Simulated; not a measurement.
Program: an electronic-structure code. Geometries: PBE0-D4/def2-TZVP. ΔE: electronic, gas phase. CCSD(T)/CBS is the MP2 limit (def2-TZVPP, def2-QZVPP) plus CCSD(T) − MP2 in def2-TZVPP, frozen cores. This one scheme is used for every species. DFT in def2-TZVPP. B3LYP here is the variant with VWN-RPA as its local correlation; programs differ in this. For Ge outer-core shells are correlated without core-valence functions, which leaves a few kJ/mol of doubt a bond. Scalar relativity is left out up to krypton. Each species was taken in one conformer, which may not be the lowest.

Consider the germylene formation by 1,1-elimination: `[SH][GeH2][CH](Cl)Cl` → `ClCCl` + `[SH][GeH]`.

`[SH][GeH2][CH](Cl)Cl`:

Cartesian coordinates in Å:
```
S -0.436 2.273 0.072
Ge 0.407 0.410 -0.756
C 0.149 -1.064 0.550
Cl -1.587 -1.293 0.843
Cl 1.028 -0.745 2.048
H -1.691 1.791 0.095
H 1.908 0.648 -0.956
H -0.300 -0.012 -2.054
H 0.521 -2.009 0.158
```

`ClCCl`:

Cartesian coordinates in Å:
```
Cl -0.446 -1.538 -0.528
C 0.064 0.091 -0.093
Cl -0.286 0.493 1.587
H 1.137 0.161 -0.241
H -0.470 0.793 -0.726
```

`[SH][GeH]`:

Cartesian coordinates in Å:
```
S -0.119 1.225 -0.425
Ge 0.374 -0.089 1.302
H -0.390 0.299 -1.358
H 0.134 -1.434 0.480
```

```
             level  ΔE (kJ/mol)  difference from CCSD(T)/CBS
           ωB97X-V         89.3                          5.4
            r2SCAN         81.2                         -2.7
              PBE0         71.0                        -12.9
             B3LYP         38.3                        -45.6
     HF/def2-TZVPP         49.7                        -34.2
    MP2/def2-TZVPP        108.1                         24.2
SCS-MP2/def2-TZVPP         92.3                          8.4
   CCSD/def2-TZVPP         85.0                          1.1
     HF/def2-QZVPP         48.1                        -35.8
    CCSD/CBS(def2)         78.8                         -5.1
       CCSD(T)/CBS         83.9                            0
```

Largest T1 diagnostic among the species: 0.015.

The D4 term adds +22.2 kJ/mol with B3LYP and +12.3 kJ/mol with PBE0; it sums over pairs of atoms, weighted by their polarisabilities, and B3LYP, whose exchange is more repulsive, gets the larger term. In def2-TZVPP, CCSD(T) changes the Hartree–Fock value by +40.4 kJ/mol (the triples alone add +5.0 kJ/mol) and MP2 changes it by +58.4 kJ/mol. From PBE to PBE0 (25 % exact exchange), in def2-TZVPP and without D4, ΔE moves by +14.8 kJ/mol.

CCSD(T)/CBS has its own doubt, a few kJ/mol and more with outer-core shells, so smaller differences from it don't rank the levels.

Wall-clock times of runs on species here (4 to 9 atoms): PBE0-D4/def2-TZVPP single point (3 runs), 1.4 to 6 s each on 2 to 4 threads; wB97X-V/def2-TZVPP single point (3 runs), 3.1 to 14 s each on 2 to 4 threads; CCSD(T)/def2-TZVPP single point (3 runs), 3.8 s to 5.6 min each on 2 to 4 threads; PBE0-D4/def2-TZVP vibrational analysis (2 runs), 12 to 21 s each on 2 to 4 threads; MP2/def2-QZVPP single point, 35 s on 4 threads; CCSD(T)/def2-QZVPP single point (2 runs), 24 to 65 s each on 2 to 4 threads. They ran on Arm Neoverse N1 or Arm Neoverse V1 (where recorded). Some hosts were shared, and the program was a development build.
